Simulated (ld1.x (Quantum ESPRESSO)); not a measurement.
## LDA (PZ) PAW dataset for francium (Fr), scalar-relativistic all-electron reference.

ld1.x (Quantum ESPRESSO) 7.5 was run on this input:

```
&input
   title='Fr', zed=87., rel=1, dft='PZ', iswitch=3,
   config='[Rn] 5f-2 6d0 7s1 7p0',
   nld=4, rlderiv=5.10, eminld=-2.0, emaxld=5.0, deld=0.02
 /
 &inputp
   pseudotype=3, lpaw=.true., tm=.true., lloc=-1, rcloc=4.25,
   nlcc=.true., new_core_ps=.true., rcore=1.95,
   which_augfun='BESSEL', rmatch_augfun=3.50,
   file_pseudopw='Fr.UPF', file_wfcaegen='ae.wfc', file_wfcncgen='nc.wfc', file_beta='beta', file_chi='chi', file_wfcusgen='us.wfc'
 /
8
7S  1  0   1.00   0.00  4.10  4.70  0.0
7S  1  0   0.00   5.00  4.10  4.70  0.0
7P  2  1   0.00   0.00  3.45  4.30  0.0
7P  2  1   0.00   1.80  3.45  4.30  0.0
6D  3  2   0.00   0.00  3.60  4.25  0.0
6D  3  2   0.00   0.65  3.60  4.25  0.0
5F  4  3  -2.00  -0.05  3.10  4.10  0.0
5F  4  3  -2.00   1.40  3.10  4.10  0.0
 &test
   configts(1)='6d0 7s1 7p0'
 /
```

Command:

```bash
ld1.x < Fr.in > Fr.out
```

The program printed (shortened: banner, matrices, multipoles, cross overlaps and the repeated all-electron block are left out):

```
[... start of the log left out ...]
     s(6D/6D) =  1.000000  <r> =   6.5690  <r2> =   54.6863  r(max) =   4.3562
     s(7S/7S) =  1.000000  <r> =   5.3821  <r2> =   32.9705  r(max) =   4.5226
     s(7P/7P) =  1.000000  <r> =   8.1932  <r2> =   76.8715  r(max) =   6.8318

     ------------------------ End of All-electron run ------------------------

     --------------------- Generating PAW atomic setup --------------------

      Generating local potential from pseudized AE potential:
      Matching radius rcloc =   4.2500

      Local pseudo, rcloc= 4.302 Estimated cut-off energy=     3.45 Ry

      Computing core charge for nlcc:

       r > 1.96 : true rho core
      Core charge pseudized with two Bessel functions
      Integrated core pseudo-charge :  15.36
      Wfc-us  7S rcutus= 4.755  Estimated cut-off energy=     5.49 Ry
      Wfc-us  7S rcutus= 4.755  Estimated cut-off energy=     5.17 Ry
      Wfc-us  7P rcutus= 4.302  Estimated cut-off energy=     8.92 Ry
      Wfc-us  7P rcutus= 4.302  Estimated cut-off energy=     6.65 Ry
      Wfc-us  6D rcutus= 4.302  Estimated cut-off energy=     5.98 Ry
      Wfc-us  6D rcutus= 4.302  Estimated cut-off energy=    10.13 Ry
      Wfc-us  5F rcutus= 4.092  Estimated cut-off energy=     8.38 Ry
      Wfc-us  5F rcutus= 4.092  Estimated cut-off energy=     9.01 Ry

     Required augmentation: BESSEL   radius:    3.500000
     Suggested rho cutoff for augmentation:  12.46 Ry

 %%%%%%%%%%%%%%%%%%%%%%%%%%%%%%%%%%%%%%%%%%%%%%%%%%%%%%%%%%%%%%%%%%%%%%%%%%%%%%
     Error in routine new_paw_hamiltonian (1):
     negative rho
 %%%%%%%%%%%%%%%%%%%%%%%%%%%%%%%%%%%%%%%%%%%%%%%%%%%%%%%%%%%%%%%%%%%%%%%%%%%%%%

     stopping ...
```

The run stopped because the spherical valence density built from the smooth waves and the augmentation charge turned negative at some radius.

The run took about 0.98 s on one core of a shared server CPU.
